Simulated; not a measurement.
Program: an electronic-structure code.

Input file:

```yaml
crystal:
  lattice:
    - [7.398, 0.0, 0.0]
    - [-3.699, 6.406856, 0.0]
    - [0.0, 0.0, 12.0]
  atoms:
    - { symbol: C, position: [2.857e-05, 1.668e-05, 0.07991271] }
    - { symbol: C, position: [0.22132403, 0.11066428, 0.07769244] }
    - { symbol: C, position: [0.00042241, 0.33360449, 0.08003648] }
    - { symbol: C, position: [0.21932124, 0.44096291, 0.08516459] }
    - { symbol: C, position: [0.00042261, 0.66682265, 0.0800364] }
    - { symbol: C, position: [0.21932151, 0.77836304, 0.08516439] }
    - { symbol: C, position: [0.33351633, 0.00048433, 0.07931973] }
    - { symbol: C, position: [0.55496242, 0.11118764, 0.07933556] }
    - { symbol: C, position: [0.33351632, 0.33303664, 0.07932019] }
    - { symbol: C, position: [0.55496246, 0.44377949, 0.07933604] }
    - { symbol: C, position: [0.33018279, 0.66509364, 0.09943394] }
    - { symbol: C, position: [0.55828529, 0.77914491, 0.09955014] }
    - { symbol: C, position: [0.66912385, 0.00322391, 0.08524455] }
    - { symbol: C, position: [0.8880133, 0.11060596, 0.08011174] }
    - { symbol: C, position: [0.66714472, 0.33357469, 0.07766861] }
    - { symbol: C, position: [0.88844341, 0.444224, 0.07981839] }
    - { symbol: C, position: [0.66912393, 0.66590463, 0.08524482] }
    - { symbol: C, position: [0.88801338, 0.7774121, 0.0801118] }
    - { symbol: Pt, position: [0.44295753, 0.72148412, 0.26249691] }
basis:
  ecutwfc: 420.0
kpoints:
  mp_grid: { grid: [2, 2, 1] }
hamiltonian:
  xc: pbe
scf:
  occupations: { method: gaussian, width: 0.02 }
  lower_state_search: "off"
  max_iter: 51
neb:
  images: 2
  f_tol: 0.05
  max_iterations: 8
  order_check: false
  climbing: false
  final_atoms:
    - { symbol: Pt, position: [0.77629086, 1.05481745, 0.26249691] }
    - { symbol: C, position: [0.88829579, 0.77711282, 0.07933604] }
    - { symbol: C, position: [0.66684965, 0.66636997, 0.07932019] }
    - { symbol: C, position: [0.88829575, 0.44452097, 0.07933556] }
    - { symbol: C, position: [0.66684966, 0.33381766, 0.07931973] }
    - { symbol: C, position: [0.89161862, 0.11247824, 0.09955014] }
    - { symbol: C, position: [0.66351612, -0.00157303, 0.09943394] }
    - { symbol: C, position: [0.55265457, 0.77429624, 0.08516459] }
    - { symbol: C, position: [0.33375574, 0.66693782, 0.08003648] }
    - { symbol: C, position: [0.55465736, 0.44399761, 0.07769244] }
    - { symbol: C, position: [0.3333619, 0.33335001, 0.07991271] }
    - { symbol: C, position: [0.55265484, 0.11169637, 0.08516439] }
    - { symbol: C, position: [0.33375594, 0.00015598, 0.0800364] }
    - { symbol: C, position: [0.22177674, 0.77755733, 0.07981839] }
    - { symbol: C, position: [0.00047805, 0.66690802, 0.07766861] }
    - { symbol: C, position: [0.22134663, 0.44393929, 0.08011174] }
    - { symbol: C, position: [0.00245718, 0.33655724, 0.08524455] }
    - { symbol: C, position: [0.22134671, 0.11074543, 0.0801118] }
    - { symbol: C, position: [0.00245726, -0.00076204, 0.08524482] }
```

Command:

```bash
$ dft run input.yaml --threads 1 --pin off --max-ram 3072MiB --backend cpu --events-out ev --progress --plain --runs-dir out
```

Problem. Does this input run?

Solution. The input was rejected before any iteration.

```
Error: 2 input errors — fix all and re-run
  1. invalid value for `neb.final_atoms`: atom 0 is Pt but atom 0 of crystal.atoms is C — the final endpoint must list the same atoms in the same order
  2. invalid value for `neb.final_atoms`: atom 18 is C but atom 18 of crystal.atoms is Pt — the final endpoint must list the same atoms in the same order
```

Timing: the PBE path search behind this (19 atoms in its input) lasted 0.02 s of wall time on one thread of Arm Neoverse V2. The host was shared, so the time is rough. The program was a development build.
